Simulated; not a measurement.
**A barrier at the coupled-cluster level**

Start structure (SiNH₉O₂, closed shell), relaxed at PBE0-D4/def2-TZVP:

Si1  (-1.115, -0.427, -1.273)
H2  (0.265, -0.870, -0.934)
H3  (-1.162, 0.702, -2.219)
H4  (-1.899, -0.203, -0.028)
O5  (-1.851, -1.654, -2.126)
H6  (0.628, 1.215, 0.642)
O7  (0.085, 1.625, -0.066)
H8  (1.797, -0.663, 1.136)
N9  (1.725, 0.168, 1.711)
H10  (-1.964, -2.490, -1.674)
H11  (-0.555, 2.185, 0.377)
H12  (2.660, 0.536, 1.834)
H13  (1.387, -0.122, 2.621)
(Å)

The step: SiH₄O ([OH][SiH3]) + H₂O + NH₃ → SiH₄O₂ ([OH][SiH2][OH]) + NH₃ + H₂; bonds formed: Si1–O7, H2–H8, H6–N9; bonds broken: Si1–H2, H6–O7, H8–N9. Computed with an electronic-structure code (basis: def2-TZVPP and def2-QZVPP); correlated methods freeze the cores. Extrapolation: Hartree–Fock as exp(−7.88 √X), correlation as X^−2.97. Energies below are by CCSD(T) at an estimated basis limit (MP2 extrapolated from triple and quadruple zeta, plus CCSD(T) − MP2 in triple zeta).

Problem. What are the electronic barrier and the energy of the step, from the start structure to the end structure? (Judge from chemistry; the value comes from the calculation.)

Solution. By the calculation: Barrier 1.047 eV; step energy -0.933 eV (downhill); reverse barrier, their difference, 1.980 eV. Barrier and step energy count from the start structure, the reverse barrier from the end structure.

The saddle point: One imaginary mode of 301i cm⁻¹.
```
  pair  start (Å)  saddle (Å)  end (Å)
Si1–O7       2.67        1.79     1.65
 H2–H8       2.58        1.50     0.75
 H6–N9       1.86        1.14     1.01
Si1–H2       1.49        1.65     4.63
 H6–O7       0.98        1.37     4.38
 H8–N9       1.01        1.06     3.34
```

Zero-point energy (harmonic, PBE0-D4): ZPE is 2.735 eV at the start and 2.740 eV at the saddle, so the barrier goes from 1.047 to 1.052 eV.

T1 diagnostic: at most 0.012.

Labels in which every atom is bracketed show which atoms are joined, not bond orders.

For scale, one of the runs: CCSD(T)/def2-TZVPP, 261 basis functions, launched by `dft run in.yaml --threads 8 --pin off --events-out ev --progress --plain --max-ram 19148MiB`. The run took 86 s on 8 CPU threads of an AMD EPYC 7R43 (shared host), with 6.4 GiB of host memory at its peak.
